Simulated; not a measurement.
**Molecular dynamics of CH2ClNSi**

Input file:

```yaml
crystal:
  periodic: [false, false, false]
  atoms:
    - { symbol: "N", position_ang: [0.720701, -2.212929, 0.880129] }
    - { symbol: C, position_ang: [0.418856, -1.154378, 0.473734] }
    - { symbol: Si, position_ang: [-0.051425, 0.527135, -0.168099] }
    - { symbol: Cl, position_ang: [-1.9191, 0.384638, -1.041173] }
    - { symbol: H, position_ang: [0.966783, 0.927439, -1.186362] }
    - { symbol: H, position_ang: [-0.093814, 1.464095, 0.995572] }
basis:
  gaussian: { orbitals: def2-SVP }
hamiltonian:
  xc: pbe
  dispersion: d4
md:
  timestep: 0.5
  n_steps: 150
  ensemble: nvt_nose_hoover
  temperature: 400.0
  initial_velocities: maxwell_boltzmann
  seed: 549376
```

Command:

```bash
$ dft run input.yaml --threads 1 --pin off --max-ram 2048MiB --backend cpu --events-out ev --progress --plain --runs-dir out
```

It starts from a relaxed structure.

Output, in part (one step line in 2, the closing report, with atoms numbered from 0):

```
md step     0: t =     0.00 fs  T =   400.0 K  F+E_penalty+E_count = -22939.90283082 eV  E_kin = 0.206816 eV  conserved = -22939.69601482 eV  (25 SCF iters)
md step     2: t =     1.00 fs  T =   393.0 K  F+E_penalty+E_count = -22939.89919249 eV  E_kin = 0.203204 eV  conserved = -22939.69598892 eV  (28 SCF iters)
md step     4: t =     2.00 fs  T =   374.9 K  F+E_penalty+E_count = -22939.88975990 eV  E_kin = 0.193830 eV  conserved = -22939.69593106 eV  (28 SCF iters)
md step     6: t =     3.00 fs  T =   352.2 K  F+E_penalty+E_count = -22939.87797665 eV  E_kin = 0.182102 eV  conserved = -22939.69587903 eV  (28 SCF iters)
md step     8: t =     4.00 fs  T =   330.9 K  F+E_penalty+E_count = -22939.86694749 eV  E_kin = 0.171093 eV  conserved = -22939.69586598 eV  (27 SCF iters)
md step    10: t =     5.00 fs  T =   312.6 K  F+E_penalty+E_count = -22939.85751193 eV  E_kin = 0.161645 eV  conserved = -22939.69589116 eV  (28 SCF iters)
md step    12: t =     6.00 fs  T =   294.7 K  F+E_penalty+E_count = -22939.84826158 eV  E_kin = 0.152381 eV  conserved = -22939.69592278 eV  (28 SCF iters)
md step    14: t =     7.00 fs  T =   273.7 K  F+E_penalty+E_count = -22939.83735558 eV  E_kin = 0.141495 eV  conserved = -22939.69592869 eV  (28 SCF iters)
md step    16: t =     8.00 fs  T =   248.8 K  F+E_penalty+E_count = -22939.82444534 eV  E_kin = 0.128644 eV  conserved = -22939.69590044 eV  (28 SCF iters)
md step    18: t =     9.00 fs  T =   223.5 K  F+E_penalty+E_count = -22939.81125495 eV  E_kin = 0.115540 eV  conserved = -22939.69585258 eV  (26 SCF iters)
md step    20: t =    10.00 fs  T =   203.2 K  F+E_penalty+E_count = -22939.80069373 eV  E_kin = 0.105063 eV  conserved = -22939.69581160 eV  (28 SCF iters)
md step    22: t =    11.00 fs  T =   192.9 K  F+E_penalty+E_count = -22939.79530324 eV  E_kin = 0.099738 eV  conserved = -22939.69579716 eV  (27 SCF iters)
md step    24: t =    12.00 fs  T =   194.3 K  F+E_penalty+E_count = -22939.79596612 eV  E_kin = 0.100441 eV  conserved = -22939.69581729 eV  (28 SCF iters)
md step    26: t =    13.00 fs  T =   204.9 K  F+E_penalty+E_count = -22939.80143452 eV  E_kin = 0.105936 eV  conserved = -22939.69586274 eV  (28 SCF iters)
md step    28: t =    14.00 fs  T =   219.4 K  F+E_penalty+E_count = -22939.80888178 eV  E_kin = 0.113423 eV  conserved = -22939.69591181 eV  (28 SCF iters)
md step    30: t =    15.00 fs  T =   231.9 K  F+E_penalty+E_count = -22939.81528959 eV  E_kin = 0.119909 eV  conserved = -22939.69593843 eV  (28 SCF iters)
md step    32: t =    16.00 fs  T =   239.4 K  F+E_penalty+E_count = -22939.81905186 eV  E_kin = 0.123801 eV  conserved = -22939.69592765 eV  (28 SCF iters)
md step    34: t =    17.00 fs  T =   243.2 K  F+E_penalty+E_count = -22939.82080453 eV  E_kin = 0.125723 eV  conserved = -22939.69589122 eV  (28 SCF iters)
md step    36: t =    18.00 fs  T =   247.1 K  F+E_penalty+E_count = -22939.82267997 eV  E_kin = 0.127771 eV  conserved = -22939.69586321 eV  (28 SCF iters)
md step    38: t =    19.00 fs  T =   254.4 K  F+E_penalty+E_count = -22939.82628629 eV  E_kin = 0.131526 eV  conserved = -22939.69587312 eV  (27 SCF iters)
md step    40: t =    20.00 fs  T =   263.8 K  F+E_penalty+E_count = -22939.83100445 eV  E_kin = 0.136373 eV  conserved = -22939.69591792 eV  (28 SCF iters)
md step    42: t =    21.00 fs  T =   270.2 K  F+E_penalty+E_count = -22939.83416785 eV  E_kin = 0.139679 eV  conserved = -22939.69596427 eV  (28 SCF iters)
md step    44: t =    22.00 fs  T =   268.2 K  F+E_penalty+E_count = -22939.83299814 eV  E_kin = 0.138695 eV  conserved = -22939.69597858 eV  (28 SCF iters)
md step    46: t =    23.00 fs  T =   256.3 K  F+E_penalty+E_count = -22939.82661279 eV  E_kin = 0.132541 eV  conserved = -22939.69595239 eV  (28 SCF iters)
md step    48: t =    24.00 fs  T =   237.5 K  F+E_penalty+E_count = -22939.81660706 eV  E_kin = 0.122788 eV  conserved = -22939.69590161 eV  (28 SCF iters)
md step    50: t =    25.00 fs  T =   217.6 K  F+E_penalty+E_count = -22939.80607529 eV  E_kin = 0.112498 eV  conserved = -22939.69585485 eV  (28 SCF iters)
md step    52: t =    26.00 fs  T =   202.2 K  F+E_penalty+E_count = -22939.79792380 eV  E_kin = 0.104559 eV  conserved = -22939.69583350 eV  (28 SCF iters)
md step    54: t =    27.00 fs  T =   194.0 K  F+E_penalty+E_count = -22939.79347320 eV  E_kin = 0.100286 eV  conserved = -22939.69584631 eV  (28 SCF iters)
md step    56: t =    28.00 fs  T =   191.3 K  F+E_penalty+E_count = -22939.79194416 eV  E_kin = 0.098916 eV  conserved = -22939.69588389 eV  (26 SCF iters)
md step    58: t =    29.00 fs  T =   189.9 K  F+E_penalty+E_count = -22939.79102783 eV  E_kin = 0.098165 eV  conserved = -22939.69592346 eV  (28 SCF iters)
md step    60: t =    30.00 fs  T =   185.0 K  F+E_penalty+E_count = -22939.78833472 eV  E_kin = 0.095670 eV  conserved = -22939.69593790 eV  (28 SCF iters)
md step    62: t =    31.00 fs  T =   175.3 K  F+E_penalty+E_count = -22939.78306869 eV  E_kin = 0.090646 eV  conserved = -22939.69591197 eV  (28 SCF iters)
md step    64: t =    32.00 fs  T =   163.8 K  F+E_penalty+E_count = -22939.77685959 eV  E_kin = 0.084701 eV  conserved = -22939.69585987 eV  (28 SCF iters)
md step    66: t =    33.00 fs  T =   156.5 K  F+E_penalty+E_count = -22939.77284742 eV  E_kin = 0.080939 eV  conserved = -22939.69582124 eV  (28 SCF iters)
md step    68: t =    34.00 fs  T =   157.8 K  F+E_penalty+E_count = -22939.77330941 eV  E_kin = 0.081608 eV  conserved = -22939.69583107 eV  (28 SCF iters)
md step    70: t =    35.00 fs  T =   166.5 K  F+E_penalty+E_count = -22939.77762942 eV  E_kin = 0.086108 eV  conserved = -22939.69588673 eV  (28 SCF iters)
md step    72: t =    36.00 fs  T =   176.3 K  F+E_penalty+E_count = -22939.78246406 eV  E_kin = 0.091141 eV  conserved = -22939.69594898 eV  (29 SCF iters)
md step    74: t =    37.00 fs  T =   179.8 K  F+E_penalty+E_count = -22939.78402932 eV  E_kin = 0.092961 eV  conserved = -22939.69597703 eV  (29 SCF iters)
md step    76: t =    38.00 fs  T =   173.7 K  F+E_penalty+E_count = -22939.78055727 eV  E_kin = 0.089800 eV  conserved = -22939.69595844 eV  (29 SCF iters)
md step    78: t =    39.00 fs  T =   160.0 K  F+E_penalty+E_count = -22939.77313888 eV  E_kin = 0.082716 eV  conserved = -22939.69590921 eV  (29 SCF iters)
md step    80: t =    40.00 fs  T =   144.4 K  F+E_penalty+E_count = -22939.76475003 eV  E_kin = 0.074647 eV  conserved = -22939.69586046 eV  (29 SCF iters)
md step    82: t =    41.00 fs  T =   132.7 K  F+E_penalty+E_count = -22939.75841743 eV  E_kin = 0.068594 eV  conserved = -22939.69583626 eV  (29 SCF iters)
md step    84: t =    42.00 fs  T =   127.8 K  F+E_penalty+E_count = -22939.75564050 eV  E_kin = 0.066057 eV  conserved = -22939.69584755 eV  (29 SCF iters)
md step    86: t =    43.00 fs  T =   128.3 K  F+E_penalty+E_count = -22939.75572179 eV  E_kin = 0.066355 eV  conserved = -22939.69588698 eV  (29 SCF iters)
md step    88: t =    44.00 fs  T =   129.8 K  F+E_penalty+E_count = -22939.75623493 eV  E_kin = 0.067094 eV  conserved = -22939.69593084 eV  (29 SCF iters)
md step    90: t =    45.00 fs  T =   126.9 K  F+E_penalty+E_count = -22939.75448445 eV  E_kin = 0.065603 eV  conserved = -22939.69594941 eV  (29 SCF iters)
md step    92: t =    46.00 fs  T =   117.6 K  F+E_penalty+E_count = -22939.74936544 eV  E_kin = 0.060786 eV  conserved = -22939.69592295 eV  (29 SCF iters)
md step    94: t =    47.00 fs  T =   105.0 K  F+E_penalty+E_count = -22939.74255144 eV  E_kin = 0.054294 eV  conserved = -22939.69585952 eV  (29 SCF iters)
md step    96: t =    48.00 fs  T =    96.6 K  F+E_penalty+E_count = -22939.73790850 eV  E_kin = 0.049953 eV  conserved = -22939.69579922 eV  (29 SCF iters)
md step    98: t =    49.00 fs  T =    99.3 K  F+E_penalty+E_count = -22939.73906695 eV  E_kin = 0.051368 eV  conserved = -22939.69578647 eV  (29 SCF iters)
md step   100: t =    50.00 fs  T =   114.8 K  F+E_penalty+E_count = -22939.74680289 eV  E_kin = 0.059335 eV  conserved = -22939.69583091 eV  (29 SCF iters)
md step   102: t =    51.00 fs  T =   137.8 K  F+E_penalty+E_count = -22939.75845028 eV  E_kin = 0.071252 eV  conserved = -22939.69589881 eV  (29 SCF iters)
md step   104: t =    52.00 fs  T =   160.6 K  F+E_penalty+E_count = -22939.76986199 eV  E_kin = 0.083031 eV  conserved = -22939.69594382 eV  (28 SCF iters)
md step   106: t =    53.00 fs  T =   177.6 K  F+E_penalty+E_count = -22939.77816769 eV  E_kin = 0.091817 eV  conserved = -22939.69594362 eV  (28 SCF iters)
md step   108: t =    54.00 fs  T =   188.4 K  F+E_penalty+E_count = -22939.78320413 eV  E_kin = 0.097419 eV  conserved = -22939.69590918 eV  (28 SCF iters)
md step   110: t =    55.00 fs  T =   196.9 K  F+E_penalty+E_count = -22939.78697804 eV  E_kin = 0.101806 eV  conserved = -22939.69586836 eV  (28 SCF iters)
md step   112: t =    56.00 fs  T =   207.8 K  F+E_penalty+E_count = -22939.79196970 eV  E_kin = 0.107433 eV  conserved = -22939.69584747 eV  (26 SCF iters)
md step   114: t =    57.00 fs  T =   223.5 K  F+E_penalty+E_count = -22939.79944319 eV  E_kin = 0.115560 eV  conserved = -22939.69586073 eV  (28 SCF iters)
md step   116: t =    58.00 fs  T =   242.5 K  F+E_penalty+E_count = -22939.80855627 eV  E_kin = 0.125366 eV  conserved = -22939.69590436 eV  (28 SCF iters)
md step   118: t =    59.00 fs  T =   259.5 K  F+E_penalty+E_count = -22939.81659046 eV  E_kin = 0.134156 eV  conserved = -22939.69595711 eV  (28 SCF iters)
md step   120: t =    60.00 fs  T =   268.1 K  F+E_penalty+E_count = -22939.82023408 eV  E_kin = 0.138631 eV  conserved = -22939.69598972 eV  (28 SCF iters)
md step   122: t =    61.00 fs  T =   264.4 K  F+E_penalty+E_count = -22939.81742697 eV  E_kin = 0.136721 eV  conserved = -22939.69597856 eV  (28 SCF iters)
md step   124: t =    62.00 fs  T =   249.5 K  F+E_penalty+E_count = -22939.80880261 eV  E_kin = 0.129018 eV  conserved = -22939.69592414 eV  (28 SCF iters)
md step   126: t =    63.00 fs  T =   229.6 K  F+E_penalty+E_count = -22939.79759649 eV  E_kin = 0.118698 eV  conserved = -22939.69585889 eV  (28 SCF iters)
md step   128: t =    64.00 fs  T =   211.9 K  F+E_penalty+E_count = -22939.78767602 eV  E_kin = 0.109577 eV  conserved = -22939.69582700 eV  (28 SCF iters)
md step   130: t =    65.00 fs  T =   200.3 K  F+E_penalty+E_count = -22939.78096339 eV  E_kin = 0.103575 eV  conserved = -22939.69584593 eV  (27 SCF iters)
md step   132: t =    66.00 fs  T =   192.8 K  F+E_penalty+E_count = -22939.77640356 eV  E_kin = 0.099681 eV  conserved = -22939.69589058 eV  (28 SCF iters)
md step   134: t =    67.00 fs  T =   184.3 K  F+E_penalty+E_count = -22939.77136996 eV  E_kin = 0.095315 eV  conserved = -22939.69591870 eV  (28 SCF iters)
md step   136: t =    68.00 fs  T =   171.7 K  F+E_penalty+E_count = -22939.76415153 eV  E_kin = 0.088779 eV  conserved = -22939.69590637 eV  (28 SCF iters)
md step   138: t =    69.00 fs  T =   156.1 K  F+E_penalty+E_count = -22939.75543132 eV  E_kin = 0.080732 eV  conserved = -22939.69586212 eV  (28 SCF iters)
md step   140: t =    70.00 fs  T =   142.8 K  F+E_penalty+E_count = -22939.74788642 eV  E_kin = 0.073821 eV  conserved = -22939.69581295 eV  (28 SCF iters)
md step   142: t =    71.00 fs  T =   137.5 K  F+E_penalty+E_count = -22939.74455232 eV  E_kin = 0.071071 eV  conserved = -22939.69578591 eV  (28 SCF iters)
md step   144: t =    72.00 fs  T =   143.5 K  F+E_penalty+E_count = -22939.74711035 eV  E_kin = 0.074190 eV  conserved = -22939.69579611 eV  (27 SCF iters)
md step   146: t =    73.00 fs  T =   159.8 K  F+E_penalty+E_count = -22939.75494664 eV  E_kin = 0.082613 eV  conserved = -22939.69584004 eV  (27 SCF iters)
md step   148: t =    74.00 fs  T =   181.2 K  F+E_penalty+E_count = -22939.76533821 eV  E_kin = 0.093671 eV  conserved = -22939.69589754 eV  (27 SCF iters)
md step   150: t =    75.00 fs  T =   200.8 K  F+E_penalty+E_count = -22939.77470063 eV  E_kin = 0.103820 eV  conserved = -22939.69593915 eV  (26 SCF iters)
Total energy: -22939.77472687 eV, -843.0211720746 hartree
Atom 0 at     0.460444    -2.179159     0.782853 Å, force     0.234162    -0.106805     0.017920 eV/Å
Atom 1 at     0.444161    -1.069827     0.402251 Å, force     0.100735    -0.260328     0.330101 eV/Å
Atom 2 at    -0.027675     0.612548    -0.160114 Å, force     0.506370     0.684898    -0.167184 eV/Å
Atom 3 at    -1.839358     0.265149    -0.982045 Å, force    -1.140110    -0.015725    -0.414729 eV/Å
Atom 4 at     0.841513     1.143044    -1.258744 Å, force     0.220742    -0.119287     0.172623 eV/Å
Atom 5 at    -0.119718     1.594248     0.969538 Å, force     0.078101    -0.182753     0.061269 eV/Å
Dipole moment:     0.087776     0.590213    -0.093234 e Å
```

All steps were run. The conserved energy stayed within 0.038 meV per atom of its start (net change 0.013 meV per atom), so the integration is sound. The mean temperature of the second half is 57 % below the set value. A run of 0.075 ps of so small a system gives no equilibrium averages.

The same pairs are bonded in the first frame and the last. Pairs count as bonded within 1.25 times the sum of covalent radii (0.12 Å more for H–H).

Last frame:

```xyz
6
Properties=species:S:1:pos:R:3
N 0.460 -2.179 0.783
C 0.444 -1.070 0.402
Si -0.028 0.613 -0.160
Cl -1.839 0.265 -0.982
H 0.842 1.143 -1.259
H -0.120 1.594 0.970
```

The run took 8.5 min on 1 CPU thread of a shared host.
